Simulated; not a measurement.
C7H18N4STi⁻, that is Ti(NCS)(NMe2)3 with one electron more. Charge -1, multiplicity 2. Geometry PBE-D4/def2-SVP; atoms count from 1.

```xyz
31

Ti    0.097    0.416   -0.329
N     0.215    2.123   -1.415
C     0.302    3.128   -2.077
S     0.410    4.487   -2.958
N     1.470   -0.900   -0.806
C     1.315   -1.861   -1.865
C     2.788   -0.908   -0.226
H     2.040   -1.710   -2.711
H     0.291   -1.800   -2.291
H     1.471   -2.922   -1.520
H     2.861   -0.137    0.570
H     3.054   -1.898    0.241
H     3.602   -0.698   -0.973
N    -1.671   -0.395   -0.638
C    -2.847    0.361   -0.975
C    -1.972   -1.741   -0.236
H    -3.408   -0.073   -1.849
H    -2.573    1.401   -1.252
H    -3.600    0.420   -0.137
H    -1.041   -2.281    0.045
H    -2.671   -1.802    0.646
H    -2.466   -2.344   -1.049
N     0.322    0.871    1.574
C    -0.029    2.145    2.140
C     0.551   -0.138    2.572
H    -0.944    2.109    2.797
H    -0.223    2.885    1.335
H     0.786    2.572    2.788
H     0.792   -1.112    2.093
H     1.410    0.109    3.259
H    -0.333   -0.309    3.250
```

Single mean-field runs in def2-TZVP are fitted with def2-universal-jkfit.

Question: Estimate the Mulliken populations of the heavy atoms from the PBE0/def2-TZVP orbitals of the program.

Answer: 
| atom | charge (e) | spin (α − β) | d electrons |
| --- | --- | --- | --- |
| Ti1 | 1.02 | 1.03 | 2.36 |
| N2 | -0.31 | -0.06 | – |
| C3 | -0.05 | 0.08 | – |
| S4 | -0.38 | 0.03 | – |
| N5 | -0.45 | -0.03 | – |
| C6 | -0.27 | 0.00 | – |
| C7 | -0.27 | 0.00 | – |
| N14 | -0.43 | -0.03 | – |
| C15 | -0.27 | 0.00 | – |
| C16 | -0.27 | 0.00 | – |
| N23 | -0.43 | -0.03 | – |
| C24 | -0.27 | 0.00 | – |
| C25 | -0.27 | 0.00 | – |
Mulliken values depend strongly on the basis.

Question: Where does the spin sit?

Answer: Summed by element: Ti 1.03, N -0.15, C 0.10, S 0.03, H -0.01, of 1 unpaired in all. Largest on single atoms: Ti1 1.03, C3 0.08, N2 -0.06.

Question: And the Mayer bond orders between heavy atoms (over 0.3)?

Answer: Ti1–N2 0.50 (2.03 Å); Ti1–N5 0.88 (1.96 Å); Ti1–N14 0.85 (1.97 Å); Ti1–N23 0.84 (1.97 Å); N2–C3 2.40 (1.21 Å); C3–S4 1.89 (1.62 Å); N5–C6 1.00 (1.44 Å); N5–C7 1.00 (1.44 Å); N14–C15 1.00 (1.44 Å); N14–C16 1.00 (1.44 Å); N23–C24 1.00 (1.44 Å); N23–C25 1.00 (1.44 Å).
